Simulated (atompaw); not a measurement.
# What the settings do to the PAW (atompaw) potential of Ca (Z = 20)

Base potential:

atompaw 4.2.0.5 input, output lines left out:

```
Ca 20
LDA-PW scalarrelativistic loggrid 1500 logderivrange -2 5 176
4 4 3 0 0 0
4 0 1.5
4 1 0.5
3 2 0
0 0 0
c
c
c
v
c
c
v
v
2
3.00 2.30 2.05 2.10
y
0.55
n
y
2.3
n
y
0.15
n
custom rrkj gramschmidtortho besselshape
3 1 troulliermartins
3.00
3.00
3.00
3.00
3.00
3.00
```

All-electron outer shells of the reference configuration (LDA (PW92), scalar-relativistic, ld1.x):

```csv
shell,level (eV),outermost node (bohr),outermost maximum (bohr)
3s,-47.53,0.45,0.99
3p,-28.68,0.42,1.04
4s,-4.22,1.43,3.29
3d,-2.70,–,1.27
4p,-1.73,1.62,4.34
```

Cutoffs, loose and tight: the cutoffs (Ry, on a coarse ladder) from which the occupation-weighted sum of valence levels, in a spherical-Bessel basis at the reference potential, stays within 10 and 1 mRy of its value at 400 Ry. They see the waves, projectors and local potential, not the compensation charge or the core. A dash means not determined.

A true bound ghost makes a file unfit for plane-wave use even where its test errors are small: the radial tests pick states by their node count and pass the ghost by.

```tsv
change	outcome	cutoff, loose	cutoff, tight	bound ghosts
base	generated	6 Ry	6 Ry	s
all radii scaled by about 1.21 (s 3.62, p 3.62, d 3.62 bohr); local potential troulliermartins scheme with l = 3 at 1 Ry, radius 2.48 bohr; augmentation besselshape compensation charge, radius 2.78 bohr; PAW radius 3.62 bohr; waves and projectors: custom rrkj gramschmidtortho; core correction smooth core density matched at 2.54 bohr	failed: atompaw: The overlap operator has at least one negative eigenvalue!	–	–	–
core [Ne], valence charge 10; reference 3s2 3p6 3d0 4s2 4p0; waves now 3s (bound): rc 1.25 bohr; 4s (bound): rc 2.05 bohr; 3p (bound): rc 2.00 bohr; 4p (bound): rc 2.05 bohr; 3d (bound): rc 2.05 bohr; 3d channel at 0.6 Ry: rc 2.05 bohr; local potential troulliermartins scheme with l = 3 at 1 Ry, radius 1.70 bohr; core correction smooth core density matched at 1.55 bohr; augmentation besselshape compensation charge, radius 1.90 bohr; PAW radius 2.05 bohr; waves and projectors: custom rrkj gramschmidtortho	failed: atompaw: The overlap operator has at least one negative eigenvalue!	–	–	–
reference 3d0 4s1 4p0	failed: atompaw: The overlap operator has at least one negative eigenvalue!	–	–	–
augmentation besselshape compensation charge, radius 2.30 bohr; PAW radius 3.00 bohr; waves and projectors: custom polynom vanderbiltortho	generated	6 Ry	6 Ry	s, p
core correction smooth core density matched at 1.36 bohr	generated	6 Ry	6 Ry	s
```

Q: What comes out with this change to the base: functional PBEsol?

A: outcome: generated; cutoff, loose: 6 Ry; cutoff, tight: 8 Ry; bound ghosts: s.

Timing: 6 timed runs behind this (3 unconverged or failed) lasted 1.6 to 8.9 s of wall time each (median 7.7 s), on one thread of Intel Xeon Platinum 8375C. Launch command: `atompaw < Ca.input > Ca.log`. The machines were shared with other jobs, which can slow a run.
